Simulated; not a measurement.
Values are calculated unless marked as measured or tabulated.
All-electron atom: Yb+ in [Xe] 4f14 6s1. Level of theory: non-relativistic Kohn-Sham, TPSS, spin-unpolarised, spherical densities, point nucleus; meta-GGA in the generalised Kohn-Sham scheme; relativity is left out, which matters for an element this heavy (a radial shooting solver on a logarithmic mesh with Libxc functionals).

Normalised radial functions P(r) = r R(r), r in bohr:

| r | 4s | 6s | 5d |
|---|---|---|---|
| 0.002559 | 0.1847 | 0.0218 | 0.0000 |
| 0.003496 | 0.2353 | 0.0278 | 0.0001 |
| 0.004814 | 0.2928 | 0.0346 | 0.0001 |
| 0.006629 | 0.3489 | 0.0412 | 0.0004 |
| 0.009056 | 0.3879 | 0.0458 | 0.0008 |
| 0.01247 | 0.3876 | 0.0458 | 0.0020 |
| 0.01718 | 0.3127 | 0.0369 | 0.0048 |
| 0.02346 | 0.1366 | 0.0160 | 0.0106 |
| 0.03231 | -0.1526 | -0.0183 | 0.0227 |
| 0.04415 | -0.4701 | -0.0558 | 0.0445 |
| 0.06079 | -0.6480 | -0.0762 | 0.0802 |
| 0.08372 | -0.4351 | -0.0497 | 0.1254 |
| 0.1144 | 0.2016 | 0.0268 | 0.1584 |
| 0.1575 | 0.8672 | 0.1028 | 0.1394 |
| 0.2169 | 0.7647 | 0.0791 | 0.0304 |
| 0.2963 | -0.2984 | -0.0573 | -0.1355 |
| 0.4081 | -1.4373 | -0.1610 | -0.2461 |
| 0.562 | -1.5404 | -0.0587 | -0.1691 |
| 0.7678 | -0.8602 | 0.1664 | 0.0784 |
| 1.057 | -0.2557 | 0.2685 | 0.3781 |
| 1.456 | -0.0378 | 0.0908 | 0.5823 |
| 1.989 | -0.0025 | -0.2466 | 0.6296 |
| 2.739 | 0.0000 | -0.5217 | 0.5411 |
| 3.772 | 0.0000 | -0.5650 | 0.3858 |
| 5.154 | 0.0000 | -0.3863 | 0.2175 |
| 7.097 | 0.0000 | -0.1568 | 0.0833 |
| 9.774 | 0.0000 | -0.0328 | 0.0185 |
| 13.35 | 0.0000 | -0.0031 | 0.0021 |

4s: eigenvalue -398.85 eV, 3 radial nodes at r = 0.0276, 0.105, 0.276 bohr, <r> = 0.527 bohr, 90 % of the charge inside 0.756 bohr. 6s: eigenvalue -8.280 eV, 5 radial nodes at r = 0.0276, 0.104, 0.264, 0.612, 1.59 bohr, <r> = 3.88 bohr, 90 % of the charge inside 5.66 bohr. 5d (empty): eigenvalue -6.942 eV, 2 radial nodes at r = 0.231, 0.705 bohr, <r> = 2.67 bohr, 90 % of the charge inside 4.39 bohr.

Cost: the calculation behind this needed 0.23 s of wall time on one thread (processor not recorded).
